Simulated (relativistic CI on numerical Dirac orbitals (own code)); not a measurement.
Method of calculation: Dirac-Coulomb-Breit CI, KLI orbitals optimised for each configuration, QED by a radiative potential, unscaled Slater integrals (own radial code, finite nucleus).

The strongest absorption lines from the ground level of an ion, among the configurations computed and to levels below about 840 eV (vacuum wavelength in nm, gf): 2.2593 (0.13), 2.2600 (3.3), 2.2742 (2.4), 2.2901 (3.1), 2.4278 (0.89), 2.6175 (0.26), 2.6230 (0.37), 2.6561 (0.34).

(1) Which ion is it?
A. Cf⁵⁹⁺
B. Ds⁷¹⁺
C. Ds⁶⁹⁺
D. Lv⁷⁷⁺

Results:

(1) B. Ds⁷¹⁺ has 39 electrons and the ground level 4s2 4p6 4d3 2D_3/2; the strongest line goes to 4s2 4p6 4d2 4f 2F°_5/2. The pattern of lines fixes the number of electrons, and along that sequence the line energies rise steadily with the charge (about as its square where n changes within one kind of shell, about linearly where n is kept but much faster in heavy ions where fine structure, which grows about as Z⁴, sets the gap, and irregularly where shells cross), which fixes Z. Configurations outside the model, such as inner-shell arrays, can give stronger lines. At this charge energies of transitions that change n are usually good to better than 1 %, and those within a shell (Δn = 0) to a few per cent.

LS names give the leading component of a level, which can be under half, so a name can repeat, a term be missing and a line seem to break the LS rules.

The calculation behind this took 1.6 s of wall time on one thread of Intel Xeon Platinum 8488C (Sapphire Rapids). The host was shared with other jobs.
